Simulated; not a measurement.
The numbers below are computed, except where a source is named.
Q: Species: the actinium ion Ac83+. Configuration: [He] 2s2 2p2. Code: a radial shooting solver on a logarithmic mesh with Libxc functionals. Model: scalar-relativistic Kohn-Sham, BLYP, spin-polarised, spherical densities, finite nucleus; open shells are filled with parallel spins first (spin-orbit coupling, left out, can overturn this in heavy ions); Fermi nuclear charge, rms radius 5.6697 fm. Some entries of the table are withheld. Estimate them.

orbital,occ.,eigenvalue (eV),<1/r> (bohr^-1),<r^2> (bohr^2)
1s up,1,-117427.5,115.9,0.0002858
1s down,1,-117379.2,115.9,0.0002855
2s up,1,-28997.23,28.18,0.004054
2s down,1,-28907.84,28.13,0.004064
2p up,2,-25971.99,23.95,(1)
2p down,0,-25871.02,23.92,(2)

A: 
(1) 2p up <r^2> (bohr^2): 0.003480
(2) 2p down <r^2> (bohr^2): 0.003492

Timing: the calculation behind this took 0.07 s of wall time on one thread (processor not recorded).
